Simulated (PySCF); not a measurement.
# Potential energy of TeAt along the bond

Set-up: Te def2-SVP with ECP28, At def2-SVP with ECP60; scalar-relativistic core potentials (PySCF 2.14). Energies in eV from Te + At in their ground configurations at the same level. State: ²Π (doublet), unpaired electrons π ↑.

All columns are B2PLYP. A positive dipole means Te(−)At(+).

```json
{"R (Å)": "2.386", "E (eV)": "-0.317", "μ (D)": "0.82", "Mulliken charge on Te (basis-dependent)": "-0.04", "HOMO (eV)": "-6.26", "LUMO (eV)": "-2.58", "Mayer bond order": "1.35", "⟨S²⟩": "0.75"}
{"R (Å)": "2.498", "E (eV)": "-1.100", "μ (D)": "0.54", "Mulliken charge on Te (basis-dependent)": "0.00", "HOMO (eV)": "-6.44", "LUMO (eV)": "-2.73", "Mayer bond order": "1.30", "⟨S²⟩": "0.75"}
{"R (Å)": "2.608", "E (eV)": "-1.526", "μ (D)": "0.24", "Mulliken charge on Te (basis-dependent)": "0.03", "HOMO (eV)": "-6.61", "LUMO (eV)": "-2.85", "Mayer bond order": "1.25", "⟨S²⟩": "0.75"}
{"R (Å)": "2.692", "E (eV)": "-1.681", "μ (D)": "0.01", "Mulliken charge on Te (basis-dependent)": "0.05", "HOMO (eV)": "-6.73", "LUMO (eV)": "-2.93", "Mayer bond order": "1.22", "⟨S²⟩": "0.75"}
{"R (Å)": "2.775", "E (eV)": "-1.736", "μ (D)": "-0.21", "Mulliken charge on Te (basis-dependent)": "0.06", "HOMO (eV)": "-6.84", "LUMO (eV)": "-3.01", "Mayer bond order": "1.18", "⟨S²⟩": "0.76"}
{"R (Å)": "2.858", "E (eV)": "-1.719", "μ (D)": "-0.42", "Mulliken charge on Te (basis-dependent)": "0.08", "HOMO (eV)": "-6.95", "LUMO (eV)": "-3.07", "Mayer bond order": "1.15", "⟨S²⟩": "0.76"}
{"R (Å)": "2.969", "E (eV)": "-1.617", "μ (D)": "-0.68", "Mulliken charge on Te (basis-dependent)": "0.09", "HOMO (eV)": "-7.07", "LUMO (eV)": "-3.14", "Mayer bond order": "1.11", "⟨S²⟩": "0.76"}
{"R (Å)": "3.108", "E (eV)": "-1.408", "μ (D)": "-0.96", "Mulliken charge on Te (basis-dependent)": "0.10", "HOMO (eV)": "-7.20", "LUMO (eV)": "-3.20", "Mayer bond order": "1.05", "⟨S²⟩": "0.78"}
{"R (Å)": "3.275", "E (eV)": "-1.065", "μ (D)": "-1.13", "Mulliken charge on Te (basis-dependent)": "0.10", "HOMO (eV)": "-7.29", "LUMO (eV)": "-3.40", "Mayer bond order": "0.88", "⟨S²⟩": "0.92"}
{"R (Å)": "3.497", "E (eV)": "-0.631", "μ (D)": "-1.03", "Mulliken charge on Te (basis-dependent)": "0.07", "HOMO (eV)": "-7.30", "LUMO (eV)": "-3.62", "Mayer bond order": "0.54", "⟨S²⟩": "1.24"}
```

A fit through these points gives, at Re = 2.793 Å, μ = -0.25 D and dμ/dR = -2.59 D/Å; the reduced mass is 80.26 u.

**Question.** How strong is the fundamental in the double-harmonic approximation, I = 42.26·(dμ/dR)²/μred km/mol?

**Answer.** I = 42.26·(-2.59)²/80.26 = 3.53 km/mol at B2PLYP.

Correlated steps freeze 8 core orbitals. ⟨S²⟩ of the unrestricted solution departs from its pure value on part of the curve, where spin states mix. These are scalar-relativistic numbers at best; spin–orbit coupling would shift them, the dissociation energy most. B2PLYP dipoles, levels and charges come from its SCF part alone. The state was picked by a PBE0 search and need not be the measured ground state.
